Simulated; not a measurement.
Problem. All-electron atom: the nobelium ion No2+ in [Rn] 5f14. Calculated with a radial shooting solver on a logarithmic mesh with Libxc functionals: non-relativistic Kohn-Sham, PBE, spin-polarised, spherical densities, point nucleus; relativity is left out, which matters for an element this heavy. Some entries of the table are withheld. Estimate them.

orbital  occ.  eigenvalue (eV)  r(max) (bohr)  <r> (bohr)
1s          2              (1)       0.009840     0.01481
2s          2        -22045.54        0.05309     0.06176
2p          6        -21404.64        0.04103     0.05201
3s          2        -5745.142         0.1426      0.1525
3p          6        -5424.212         0.1333      0.1443
3d         10        -4824.466         0.1034      0.1245
4s          2        -1527.918         0.3068      0.3196
4p          6        -1374.201         0.3026      0.3173
4d         10        -1086.084         0.2887      0.3100
4f         14        -682.3861         0.2400      0.2905
5s          2        -340.0092            (2)      0.6426
5p          6        -276.5914         0.6276      0.6641
5d         10              (3)         0.6599      0.7213
6s          2              (4)          1.330       1.482
6p          6         -36.5016            (5)       1.676
5f         14         -28.8706         0.7562      0.9691

Solution. 
(1) 1s eigenvalue (eV): -124471.7
(2) 5s r(max) (bohr): 0.6140
(3) 5d eigenvalue (eV): -163.5332
(4) 6s eigenvalue (eV): -53.4594
(5) 6p r(max) (bohr): 1.461

Time and hardware: the calculation behind this took 0.3 s (wall time) on one thread (processor not recorded).
